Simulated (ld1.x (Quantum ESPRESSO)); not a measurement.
Scattering properties, ultrasoft potential for polonium

```json
{"Element": "Po", "Generator": "ld1.x (Quantum ESPRESSO) 7.5", "Type": "ultrasoft", "Functional": "PBE", "Relativity": "fully relativistic", "Frozen core": "[Xe] 4f14 5d10", "Valence charge": "6", "Reference configuration": "6s2 6p3.5 (charge +0.5)", "Partial waves": "6s (bound): rcut 1.70, rcutus 2.10 bohr; 6s channel at -0.45 Ry: rcut 1.70, rcutus 2.10 bohr; 6p (bound): rcut 1.45, rcutus 1.90 bohr; 6p channel at 0.3 Ry: rcut 1.45, rcutus 1.90 bohr; 6d channel at 0.25 Ry: rcut 1.65, rcutus 2.05 bohr; 6d channel at 2.5 Ry: rcut 1.65, rcutus 2.05 bohr", "Local potential": "all-electron potential smoothed inside 2.05 bohr (lloc = -2)", "Core correction": "none", "Augmentation charge": "built from norm-conserving waves at rcut, not smoothed further"}
```

Open shells are filled in proportion to 2j + 1 (rel_dist='average').

The phase is arctan(r·u′/u) with u = r·R(r), unwrapped; energies in Ry, scanned from -4 to 5 Ry. A pole is an energy at which the radial function vanishes at the test radius. The pseudo phase is shifted by a multiple of π to meet the all-electron one at the reference energy, and phase errors are pseudo minus all-electron; the curves can meet again beyond the range given. Levels narrower than the energy grid can be missing from the lists of poles.

```json
{"channel": "s", "radius (bohr)": "2.31", "reference energy (Ry)": "-1.52", "poles, all-electron": "0.36", "poles, pseudo": "-3.93, -0.15", "unbroken range about the reference energy with phases within 0.05 rad": "not even at the reference energy", "phase error 1 Ry above the reference energy (rad)": "-3.096"}
{"channel": "p1/2", "radius (bohr)": "2.31", "reference energy (Ry)": "-0.81", "poles, all-electron": "1.87", "poles, pseudo": "-2.32, -1.70", "unbroken range about the reference energy with phases within 0.05 rad": "not even at the reference energy", "phase error 1 Ry above the reference energy (rad)": "-0.394"}
{"channel": "p3/2", "radius (bohr)": "2.31", "reference energy (Ry)": "-0.62", "poles, all-electron": "2.89", "poles, pseudo": "-1.50", "unbroken range about the reference energy with phases within 0.05 rad": "not even at the reference energy", "phase error 1 Ry above the reference energy (rad)": "+2.582"}
{"channel": "d3/2", "radius (bohr)": "2.31", "reference energy (Ry)": "0.25", "poles, all-electron": "-2.70", "poles, pseudo": "0.86", "unbroken range about the reference energy with phases within 0.05 rad": "not even at the reference energy", "phase error 1 Ry above the reference energy (rad)": "+1.093"}
{"channel": "d5/2", "radius (bohr)": "2.31", "reference energy (Ry)": "0.25", "poles, all-electron": "-2.41", "poles, pseudo": "-0.50", "unbroken range about the reference energy with phases within 0.05 rad": "not even at the reference energy", "phase error 1 Ry above the reference energy (rad)": "+0.773"}
```

An occupied level of the Bessel-basis test differs from the generator's by 3.34 Ry, so cutoffs and ghosts were not judged. The potential misses its own reference levels by up to 47.4 eV, so it is not fit for use.

Phases in the s channel:

| E (Ry) | all-electron | pseudo |
| --- | --- | --- |
| -4.00 | 1.232 | -1.560 |
| -3.52 | 1.168 | -1.624 |
| -3.04 | 1.057 | -1.675 |
| -2.56 | 0.820 | -1.726 |
| -2.08 | 0.176 | -1.790 |
| -1.60 | -0.807 | -1.908 |
| -1.12 | -1.239 | -2.425 |
| -0.64 | -1.414 | -4.416 |
| -0.16 | -1.507 | -4.708 |
| 0.32 | -1.567 | -4.812 |
| 0.80 | -1.612 | -4.886 |
| 1.28 | -1.649 | -4.963 |
| 1.76 | -1.684 | -5.065 |
| 2.24 | -1.720 | -5.229 |
| 2.72 | -1.760 | -5.555 |
| 3.20 | -1.808 | -6.236 |
| 3.68 | -1.873 | -6.967 |
| 4.16 | -1.970 | -7.330 |
| 4.64 | -2.136 | -7.503 |

Time and hardware: the calculation behind this took 12 s of wall time on one thread (processor not recorded).
